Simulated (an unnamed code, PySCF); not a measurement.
C3H12ClGeNSi (SMILES [CH3][Ge]([CH3])([CH3])[NH][SiH2]Cl), singlet, at a GFN2-xTB geometry. Base run: PySCF with CASSCF(6,4)/STO-3G.

The PySCF input:
```python
from pyscf import gto, scf, mcscf
import numpy

mol = gto.Mole()
mol.atom = '''
    Si    1.812996    0.472317   -0.451396
    Cl    3.449873    0.159493    0.687005
    N     0.470912   -0.006769    0.495482
    Ge   -1.290696   -0.156069   -0.049326
    C    -2.378150   -0.115043    1.611406
    C    -1.626544    1.391489   -1.237383
    C    -1.492311   -1.874253   -1.030077
    H     1.968092   -0.321657   -1.673575
    H     1.744935    1.900199   -0.765184
    H     0.677547   -0.415012    1.393159
    H    -2.129726   -0.950776    2.260006
    H    -2.203076    0.806603    2.158757
    H    -3.436153   -0.174622    1.374072
    H    -2.658918    1.400152   -1.575035
    H    -0.981824    1.347000   -2.110099
    H    -1.430211    2.323081   -0.715726
    H    -1.261945   -2.717226   -0.385145
    H    -0.820718   -1.904002   -1.882923
    H    -2.509874   -1.989113   -1.391457
'''
mol.basis = 'sto-3g'
mol.charge = 0
mol.spin = 0
mol.verbose = 4
mol.build()

mf = scf.RHF(mol)
mf.kernel()
mc = mcscf.CASSCF(mf, 4, 6)
mc.fix_spin_(ss=0.0)
mc.kernel()
occ = numpy.linalg.eigvalsh(mc.fcisolver.make_rdm1(mc.ci, mc.ncas, mc.nelecas))[::-1]
ss = mc.fcisolver.spin_square(mc.ci, mc.ncas, mc.nelecas)[0]
print('natural occupations', occ.round(4), ' <S^2>', round(ss, 4))
```

Programs used: unnamed code, PySCF; a row that names a program was run with it.

Each row names what was changed in the base input (with any setting that the change needs).

```tsv
change	ΔE vs base (kcal/mol)	natural occupations	<S^2> of the state	outcome
base	0.000	2.00 2.00 1.99 0.01	0.00	converged
conv_tol = 1e-5	0.036	2.00 2.00 1.99 0.01	0.00	converged
code = unnamed; correction = SC-NEVPT2, all electrons	-175.4	-	-	converged
active space = 10 electrons, 9 orbitals	-23.59	2.00 1.99 1.99 1.98 1.98 0.03 0.02 0.02 0.01	0.00	converged
active space = 8 electrons, 8 orbitals	-29.33	1.99 1.98 1.98 1.98 0.03 0.02 0.02 0.02	0.00	converged
orbitals = fixed (CASCI)	4.99	2.00 2.00 2.00 0.00	0.00	converged
active space = 4 electrons, 3 orbitals	-	-	-	not converged
solver = newton	0.000	2.00 2.00 1.99 0.01	0.00	converged
correction = SC-NEVPT2	-174.3	2.00 2.00 1.99 0.01	0.00	converged
start = MP2 natural orbitals	-2.87	2.00 2.00 1.98 0.02	0.00	converged
orbitals = fixed (CASCI); correction = SC-NEVPT2	-172.5	2.00 2.00 2.00 0.00	0.00	converged
```

Active orbitals are taken around the Fermi level unless the row says otherwise; CASSCF can end in different local minima, and two programs can end on different orbitals. State-averaged rows give the lowest state.

The unnamed code warned in this series: the state or the total is in doubt.
